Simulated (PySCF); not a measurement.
Al(H)(F)2(AsH3) (AlAsF2H4), SMILES [AsH3].[F][AlH][F] (of its parts, which are bonded in the computed structure), neutral, multiplicity 1. Atoms are numbered in the order given.

```xyz
8

Al     1.3571     0.4520     0.0000
H      1.4995     2.0166     0.0000
F      1.6145    -0.4008     1.4189
F      1.6145    -0.4008    -1.4189
As    -1.2786    -0.0032     0.0000
H     -2.1681     0.4458    -1.1397
H     -1.6723    -1.4637     0.0000
H     -2.1681     0.4458     1.1397
```

Geometry optimised at B3LYP-D3(BJ)/def2-SVP. The structure was generated by enumeration; whether it is a known compound was not checked.

Calculation: HF/def2-TZVP run with PySCF.

ESP charges are fitted to the potential on shells at 1.4 to 2.0 van der Waals radii. Atomic charges (e):

```tsv
atom	Mulliken	Löwdin	ESP fit
Al1	0.91	-0.20	1.17
H2	…	-0.14	-0.36
F3	-0.48	-0.12	-0.51
F4	-0.48	-0.12	-0.51
As5	…	0.62	0.02
H6	…	-0.02	0.06
H7	…	-0.01	0.08
H8	…	-0.02	0.06
```

Q: Complete the blanks. (The exact figures need the calculation; the answer reports its results.)

A: 
- H2, Mulliken: -0.16
- As5, Mulliken: -0.03
- H6, Mulliken: 0.08
- H7, Mulliken: 0.09
- H8, Mulliken: 0.08
